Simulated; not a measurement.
The numbers below are computed, except where a source is named.
Species: Am V. Configuration: [Hg] 5f5 6p5 7p1 (not the ground configuration). Level of theory: Dirac Kohn-Sham, BLYP, spin-unpolarised, spherical densities, finite nucleus; open shells are shared between the two j in proportion to 2j + 1; Fermi nuclear charge, rms radius 5.9048 fm (a radial shooting solver on a logarithmic mesh with Libxc functionals).

Normalised radial functions P(r) = r R(r) (large component), r in bohr:

r            7p3/2
0.0006209   0.0003
0.0007228   0.0004
0.0008483   0.0005
0.0009954   0.0007
0.001159    0.0009
0.00136     0.0013
0.001596    0.0017
0.001873    0.0022
0.00218     0.0029
0.002559    0.0039
0.003002    0.0051
0.003495    0.0067
0.004102    0.0087
0.004814    0.0114
0.005604    0.0146
0.006576    0.0187
0.007717    0.0239
0.009056    0.0301
0.01054     0.0371
0.01237     0.0456
0.01452     0.0550
0.0169      0.0643
0.01983     0.0738
0.02328     0.0819
0.0271      0.0866
0.0318      0.0866
0.03732     0.0791
0.04379     0.0622
0.05098     0.0364
0.05983    -0.0001
0.07021    -0.0426
0.08173    -0.0817
0.09591    -0.1117
0.1126     -0.1187
0.131      -0.0959
0.1538     -0.0397
0.1804      0.0389
0.2118      0.1168
0.2465      0.1622
0.2893      0.1546
0.3395      0.0814
0.3952     -0.0324
0.4638     -0.1576
0.5443     -0.2351
0.6336     -0.2254
0.7435     -0.1176
0.8726      0.0596
1.024       0.2434
1.192       0.3596
1.399       0.3689
1.642       0.2443
1.911       0.0246
2.243      -0.2531
2.632      -0.4986
3.064      -0.6358
3.595      -0.6457
4.219      -0.5351
4.951      -0.3638
5.764      -0.2071
6.764      -0.0910
7.938      -0.0308
9.241      -0.0084
10.84      -0.0015

7p3/2: eigenvalue -25.748 eV, 5 radial nodes at r = 0.0598, 0.167, 0.380, 0.830, 1.94 bohr, <r> = 3.51 bohr, 90 % of the charge inside 4.89 bohr.

The run behind this needed 0.31 s (wall time) on one thread of Arm Neoverse N1. The host was shared with other jobs, which can slow a run.
